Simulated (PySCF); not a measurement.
## Ce(Cp)2(BH4) at several levels of theory

Computed with PySCF 2.14.0 (density fitting, no spin-orbit coupling) at the geometry relaxed with PBE0:

```xyz
26
Ce(Cp)2(BH4) (singlet in the valence; each metal's 4f electrons, 1 of them, lie in its core potential, out of spins and levels)
Ce    0.0023   -0.1893   -0.3976
C     2.3194   -1.2231    0.7873
C     2.8009   -0.4024   -0.2643
C     2.5129    0.9408    0.0664
C     1.8603    0.9537    1.3279
C     1.7492   -0.3834    1.7760
H     2.4244   -2.3081    0.8520
H     3.3166   -0.7429   -1.1624
H     2.7762    1.8153   -0.5306
H     1.5455    1.8420    1.8777
H     1.3227   -0.7089    2.7254
C    -2.1753    1.1905    0.6675
C    -2.7502    0.3333   -0.3048
C    -2.6183   -0.9955    0.1553
C    -1.9713   -0.9620    1.4207
C    -1.7078    0.3898    1.7394
H    -2.1502    2.2809    0.6234
H    -3.2139    0.6448   -1.2410
H    -2.9859   -1.8872   -0.3558
H    -1.7646   -1.8224    2.0596
H    -1.2469    0.7543    2.6576
B    -0.0095    0.0908   -2.9923
H    -0.0124    0.2655   -4.1899
H     1.0094   -0.5139   -2.5988
H    -1.0107   -0.5414   -2.5972
H    -0.0228    1.1790   -2.3511
```

```tsv
level	basis	state	HOMO (eV)	gap (eV)	charge on Ce1 (e)	population of f-type functions on Ce1 (polarisation alone where 4f lies in the core)	dipole about the centre of mass (D)	largest force component (eV/Å)
PBE0	Ce lcecp-1-SVP with ECP47, C def2-SVP, H def2-SVP, B def2-SVP	singlet	-6.64	4.80	0.84	0.06	3.03	0.01
M06-L	the same	singlet	-5.82	3.65	1.12	0.05	2.84	0.17
B3LYP	the same	singlet	-6.37	4.30	0.66	0.06	3.04	0.24
wB97X	the same	singlet	-8.77	8.68	0.86	0.06	2.92	0.15
PBE0	Ce lcecp-1-TZVP with ECP47, C def2-TZVP, H def2-TZVP, B def2-TZVP	singlet	-6.59	4.77	1.19	0.08	2.98	0.34
```

In the lcecp rows the 4f levels are missing from HOMO and gap, and the state counts the valence alone.

Charges are Mulliken's, which hang on the basis. The relaxation used the grid (50, 194), these runs (75, 302) or, all-electron (x2c bases, spin-free X2C Hamiltonian), (99, 590).

What does BLYP with Ce lcecp-1-SVP with ECP47, C def2-SVP, H def2-SVP, B def2-SVP give here?

state singlet, HOMO (eV) -5.41, gap (eV) 2.92, charge on Ce1 (e) 0.41, population of f-type functions on Ce1 (polarisation alone where 4f lies in the core) 0.06, dipole about the centre of mass (D) 3.01, largest force component (eV/Å) 0.54. Time: 34 s on 4 threads of Arm Neoverse V1, with other jobs on the host, from an already converged density.

In the first row's basis the gap widens with exact exchange: 2.9 to 3.6 eV for BLYP, M06-L (none); 4.3 to 4.8 eV for B3LYP, PBE0 (a fixed share); 8.7 eV for wB97X (rising or full at long range).

No frequency check is given that shows the relaxed geometry to be a minimum. An lcecp potential fixes the number of 4f electrons, so in runs with it no electron can move into or out of that shell.
